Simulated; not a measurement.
Correlation energies from several functionals, in hartree. Species: Mg2+ [Ne]; Re [Xe] 4f14 5d5 6s2; Mt4+ [Rn] 5f14 6d5; K+ [Ar]; P3+ [Ne] 3s2. All-electron calculation, non-relativistic Kohn-Sham, exchange-only PBE, spin-polarised, spherical densities, point nucleus. Program: a radial shooting solver on a logarithmic mesh with Libxc functionals. Every spin shell is full or empty, so the densities are truly spherical. Functionals are evaluated on that one density, not self-consistently.

functional,Mg2+,Re,Mt4+,K+,P3+
PW92,-0.81710,-7.6633,-11.599,-1.4699,-1.0000
VWN5,-0.82128,-7.6955,-11.644,-1.4766,-1.0048
Wigner,-0.52791,-3.9436,-5.6417,-0.93917,-0.62890
Chachiyo,-0.80176,-7.5729,-11.483,-1.4439,-0.98285
PBE,-0.37308,-4.4709,-7.0126,-0.72281,-0.44061
LYP,-0.41154,-3.9888,-5.9014,-0.77171,-0.51029
P86,-0.41715,-5.0357,-7.8317,-0.82144,-0.50690
AM05,-0.73653,-7.2115,-11.011,-1.3368,-0.90084
TPSS,-0.37644,-4.4679,-7.0050,-0.72727,-0.44541
revTPSS,-0.38607,-4.5090,-7.0489,-0.74374,-0.45722
SCAN,-0.36449,-4.5347,-7.0530,-0.70890,-0.44702

Time and hardware: 5 timed runs behind this needed 0.09 to 0.31 s of wall time each (median 0.11 s), on one thread (processor not recorded).
